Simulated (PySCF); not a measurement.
## How methods differ on the ionisation energy of Hs⁷¹⁺

Hs⁷¹⁺ [Kr] 4d1 (2D) → Hs⁷²⁺ [Kr] (1S), as a difference of total energies. Calculation: PySCF 2.14, in an uncontracted even-tempered set (17 s from 13 bohr⁻², ratio 2.5; 14 p from 17 bohr⁻², ratio 2.5; 8 d from 17 bohr⁻², ratio 2.5; 4 f from 67 bohr⁻², ratio 2.7; 3 g from 100 bohr⁻², ratio 2.7); the spin-free X2C one-electron Hamiltonian (Gaussian nucleus). Correlated levels: outer shells: [Ar] 3d10 frozen; virtual orbitals above 40 to 60 times the deepest correlated orbital energy dropped. The calculations carry no spin-orbit coupling.

```tsv
method	ionisation energy (eV)
UHF	5232.5
MP2 (outer shells)	5232.2
SCS-MP2 (outer shells)	5232.3
CCSD (outer shells)	5232.2
CCSD(T) (outer shells)	5232.2
```

Breit and QED terms and the two-electron picture change are absent.

The reference lies between the lowest fine-structure levels, while these numbers refer to the centres of the terms.

For comparison: 5310 ± 60 eV (theoretical estimate listed by NIST; NIST Atomic Spectra Database, ionization energies).
